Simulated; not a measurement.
Reactions of `CCOC#N`.

Computed with an electronic-structure code on PBE0-D4/def2-TZVP structures; ΔE is electronic, products minus reactants. CBS: MP2 limit from def2 TZ/QZ plus the TZ coupled-cluster correction, frozen cores. This one scheme is used for every species. Functionals use def2-TZVPP. B3LYP here is the variant with VWN-RPA as its local correlation; programs differ in this. def2 core potentials past Kr. For In outer-core shells are correlated without core-valence functions, which leaves a few kJ/mol of doubt a bond. Each species was taken in one conformer, which may not be the lowest.

| reaction | PBE0-D4 (eV) | ωB97M-V (eV) | B3LYP-D4 (eV) |
| --- | --- | --- | --- |
| `CCOC#N` + `[NH2][In]([Cl])[Cl]` → `C[NH][In]([Cl])[Cl]` + `COC#N` | 0.62 | 0.63 | 0.58 |
| `CCOC#N` + `[CH3][In]([OH])[F]` → `C[O][In]([CH3])[F]` + `COC#N` | 0.73 | 0.73 | 0.67 |
| `CCOC#N` + `C=C=O` → `N#CC=C=O` + `CCO` | -0.47 | -0.47 | -0.46 |
| `CCOC#N` + `SS` → `CCSS` + `N#CO` | -0.36 | -0.31 | -0.29 |
| `CCOC#N` + `CBS` → `CBSCC` + `N#CO` | -0.19 | -0.15 | -0.13 |
| `CCOC#N` + `C#C` → `C#CC#N` + `CCO` | -0.60 | -0.51 | -0.61 |

**Question.** Give the CCSD(T)/CBS values in the same order. (Best estimate.)

**Answer.** Computed: 0.62, 0.75, -0.53, -0.34, -0.19, -0.60 eV.

Largest T1 diagnostic: 0.017, for `N#CC=C=O`.

Wall-clock times of runs on species here (4 to 14 atoms): PBE0-D4/def2-TZVPP single point (16 runs), 0.4 to 4.7 s each; PBE0-D4/def2-TZVP vibrational analysis (15 runs), 6 s to 3.1 min each. They ran on 2 to 4 threads of various AMD EPYC, Arm Neoverse and Intel Xeon processors (where recorded). Some hosts were shared with other jobs. The program was a development build.
